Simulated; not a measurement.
Correlation energies from several functionals, in hartree. Species: Ca+ [Ar] 4s1; Tc [Kr] 4d5 5s2; Hs15+ [Rn] 5f7. Calculated with a radial shooting solver on a logarithmic mesh with Libxc functionals: non-relativistic Kohn-Sham, exchange-only PBE, spin-polarised, spherical densities, point nucleus. Every spin shell is full or empty, so the densities are truly spherical. Functionals are evaluated on that one density, not self-consistently.

| functional | Ca+ | Tc | Hs15+ |
|---|---|---|---|
| PW92 | -1.5353 | -3.9336 | -10.645 |
| PZ | -1.5323 | -3.9260 | -10.654 |
| PBE | -0.74824 | -2.1425 | -6.2549 |
| LYP | -0.80392 | -2.0760 | -5.3125 |
| P86 | -0.85525 | -2.4413 | -7.0424 |
| TPSS | -0.75097 | -2.1444 | -6.2534 |
| revTPSS | -0.76778 | -2.1751 | -6.2898 |
| B95 | -0.88639 | -2.5921 | -8.0368 |

Time and hardware: 3 timed runs behind this needed 0.13 to 0.29 s of wall time each, on one thread (processor not recorded).
